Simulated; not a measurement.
Input:

Input:
```yaml
crystal:
  periodic: [false, false, false]
  atoms:
    - {symbol: F, position_ang: [-0.65681637, 1.44045879, 0.01880877]}
    - {symbol: H, position_ang: [-1.43012142, 1.81020578, -0.48448045]}
    - {symbol: O, position_ang: [0.46308757, -0.79447366, -0.13146539]}
    - {symbol: H, position_ang: [0.20193641, -1.41812017, 0.62624811]}
    - {symbol: H, position_ang: [1.46894481, -0.68359994, -0.22984102]}
    - {symbol: O, position_ang: [2.99200354, -0.59664368, -0.40504062]}
    - {symbol: H, position_ang: [3.44807134, -0.94368410, -1.18083338]}
    - {symbol: H, position_ang: [3.56580657, 0.06318740, 0.00135754]}
    - {symbol: O, position_ang: [-2.56830924, 2.32024000, -1.22297436]}
    - {symbol: H, position_ang: [-2.41858008, 2.97822759, -1.91308911]}
    - {symbol: H, position_ang: [-3.35212460, 2.59114404, -0.72903590]}
    - {symbol: O, position_ang: [-0.23822829, -2.40963822, 1.71402199]}
    - {symbol: H, position_ang: [-0.62408903, -3.27483033, 1.53507441]}
    - {symbol: H, position_ang: [-0.11345104, -2.33074870, 2.66642774]}
    - {symbol: H, position_ang: [-0.02347448, 0.08821368, -0.09743991]}
basis:
  gaussian:
    orbitals: def2-TZVPD
hamiltonian:
  xc: {name: HSE06}
total_charge: 1
output: {forces: true}
```

What final total energy does it print?

-406.31997 Eh (HSE06/def2-TZVPD). The basis has 290 functions.

It need not be the lowest isomer of its formula.
